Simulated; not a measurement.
Po54+, 30 electrons, occupied as [Ar] 3d10 4s2 (the NIST ground configuration).

Calculated with a radial shooting solver on a logarithmic mesh with Libxc functionals: non-relativistic Kohn-Sham, TPSS, spin-polarised, spherical densities, point nucleus; meta-GGA in the generalised Kohn-Sham scheme; relativity is left out, which matters for an element this heavy.

Energy parts (eV):
part                       energy
total                  -501302.38
kinetic                 501256.70
electron-nucleus      -1082839.56
Hartree                  87346.02
exchange-correlation     -7065.53

Orbitals (lengths in bohr, moments of r in powers of bohr; <r^-3> diverges for s and p1/2; r(max) is where P^2 peaks):
orbital  occ.  eigenvalue (eV)  <r^-3>   r(max)
1s          2        -86163.41       -  0.01196
2s          2        -17071.89       -  0.06477
2p          6        -16573.88   21240  0.05020
3s          2        -6214.975       -   0.1742
3p          6        -5985.025    4942   0.1634
3d         10        -5568.067   889.2   0.1276
4s          2        -3155.592       -   0.3555

The highest occupied level is 4s at -3155.6 eV. The density falls to 0.001 e/bohr^3 at r = 0.83 bohr. Summed over all electrons, <r^2> = 0.8896 bohr^2, which gives a Langevin (diamagnetic) susceptibility term of -0.705 x 10^-6 cm^3/mol. For comparison, the ionisation energy in NIST's Atomic Spectra Database is 3450 eV (theoretical). In exact Kohn-Sham theory the highest level is minus the ionisation energy; the functional's error, spin-orbit coupling or QED terms that a run lacks, the filling of open shells and the uncertainty of a tabulated value can all part the two. The electron density at the nucleus is 4.277e+05 e/bohr^3. Virial ratio -V/T = 2.00009.

The calculation behind this took 0.1 s of wall time on one thread (processor not recorded).
